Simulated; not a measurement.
Computed with an electronic-structure code on PBE0-D4/def2-TZVP structures; ΔE is electronic, products minus reactants. CCSD(T)/CBS adds triple-zeta CCSD(T) − MP2 to the extrapolated MP2 energy (def2 sets, frozen cores). Functionals use def2-TZVPP. B3LYP here is the variant with VWN-RPA as its local correlation; programs differ in this. HSE06 is defined as in plane-wave codes. Elements past krypton have def2 core potentials. For In outer-core shells are correlated without core-valence functions, which leaves a few kJ/mol of doubt a bond. Each species was taken in one conformer, which may not be the lowest.

Consider the substitution at a C–C bond: `BNCC=C` + `[NH2][InH2]` → `C=C[NH][InH2]` + `BNC`.

Question: Is it downhill or uphill in electronic energy at CCSD(T)/CBS, and by how much? (Estimate.)

Answer: The calculation gave: Uphill: ΔE = +10.7 kJ/mol.

Question: What do these levels give: LDA (SPW92), revPBE-D4, B3LYP-D4, HSE06-D4, PBE, BLYP, r2SCAN, B3LYP, HSE06, BHLYP, RPA@PBE/def2-TZVPP, HF/CBS(def2)? (An estimate is asked.)

Answer: the program gave: LDA (SPW92) -1.7, revPBE-D4 -1.3, B3LYP-D4 1.4, HSE06-D4 2.0, PBE -0.4, BLYP 0.4, r2SCAN 1.2, B3LYP 2.8, HSE06 2.5, BHLYP 6.3, RPA@PBE/def2-TZVPP 8.1, HF/CBS(def2) 9.8 kJ/mol.

Largest T1 diagnostic among the species: 0.016.

At CCSD(T), def2-SVP lies −8.7 kJ/mol from the extrapolated value and def2-TZVPP −0.8 kJ/mol. Leaving LDA and LC-ωPBE aside and taking each functional with its dispersion term where it has one, the values, not all of them listed here, spread over 10.4 kJ/mol, from revPBE-D4 to ωB97M-V. From PBE to PBE0 (25 % exact exchange), in def2-TZVPP and without D4, ΔE moves by +3.2 kJ/mol.

Wall times of runs on species here (6 to 13 atoms): revPBE-D4/def2-TZVPP single point (4 runs), 0.75 to 1.9 s each on 2 to 4 threads; LC-wPBE/def2-TZVPP single point (3 runs), 0.85 to 2.5 s each on 4 threads; B97M-V/def2-TZVPP single point (4 runs), 2.5 to 9.5 s each on 2 to 4 threads; PBE0-D4/def2-TZVP vibrational analysis (4 runs), 28 s to 2.8 min each on 2 to 4 threads. They ran on Arm Neoverse V1 or Arm Neoverse V2 (where recorded). Some hosts were shared, so the times are rough. The program was a development build.
